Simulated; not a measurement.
The gradient vanishes at this geometry of PH4.

```xyz
5

P      0.0000     0.0000     0.5586
H      1.3096     0.0000    -0.1392
H      0.0000     1.3089    -0.1401
H     -1.3096     0.0000    -0.1392
H      0.0000    -1.3089    -0.1401
```
Charge 0, spin multiplicity 2.

Problem. Is this stationary point a minimum or a saddle point for Hartree-Fock/def2-TZVP, unrestricted? Give the evidence from the Hessian.

Solution. Saddle of order 3, 1241i, 493i, 490i cm⁻¹. Modes (cm⁻¹): 1241i, 493i, 490i, 1029, 1289, 1616, 1825, 1828, 2104. The lowest imaginary mode moves mainly H2, H4, H3, H5. Stepping along it and relaxing lowers the energy by 36.4 kcal/mol: the bonds are kept, in a shape that is four-coordinate with largest angles of 168° and 102° (that point against this one: H–P 1.40/1.51 against 1.48 Å; sorted bond angles differing by up to 45°), and the point group is then C2v (minimum). Another start of this set ends 1.74 kcal/mol lower than the final point (H3P + H, closest contact H···H 4.67 Å; Cs). At the final point <S²> = 0.78.
